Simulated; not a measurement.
Values are calculated unless marked as measured or tabulated.
Problem. These are the eigenvalues of the occupied orbitals of an atom or ion with whole-number occupations (Ry). Code: a radial shooting solver on a logarithmic mesh with Libxc functionals. Model: Dirac Kohn-Sham, PBE, spin-unpolarised, spherical densities, point nucleus.

| orbital | eigenvalue |
|---|---|
| 1s1/2 | -8974.619 |
| 2s1/2 | -1689.796 |
| 2p1/2 | -1629.954 |
| 2p3/2 | -1316.473 |
| 3s1/2 | -429.5131 |
| 3p1/2 | -402.4266 |
| 3p3/2 | -329.7774 |
| 3d3/2 | -287.4841 |
| 3d5/2 | -272.9359 |
| 4s1/2 | -110.8509 |
| 4p1/2 | -98.58977 |
| 4p3/2 | -79.44386 |
| 4d3/2 | -60.10227 |
| 4d5/2 | -56.60848 |
| 4f5/2 | -31.16314 |
| 4f7/2 | -30.23570 |
| 5s1/2 | -24.85976 |
| 5p1/2 | -20.03117 |
| 5p3/2 | -15.38617 |
| 5d3/2 | -8.35175 |
| 5d5/2 | -7.66175 |
| 6s1/2 | -3.75321 |
| 6p1/2 | -2.35384 |
| 6p3/2 | -1.60917 |
| 5f5/2 | -0.34667 |
| 7s1/2 | -0.32480 |
| 5f7/2 | -0.26924 |
| 6d3/2 | -0.18595 |
| 6d5/2 | -0.14763 |

Which element is it, and in what charge state? The configuration may be excited. Open shells, if any, are shared by 2j + 1.

Solution. Z = 94, plutonium, charge 0: Pu in [Hg] 5f6 6p5 7s2 6d1. The list shows which subshells hold electrons but not how many an open one holds; the 1s level, -4487.3 hartree, gives Z - s = 94.7 by -(Z - s)^2/2, which with screening and relativity narrows Z to a few neighbours, and the depths of the outer levels then fix element, charge and occupations together.

Time and hardware: the run behind this took 0.32 s on one thread of Arm Neoverse N1. The host was shared, so the time is rough.
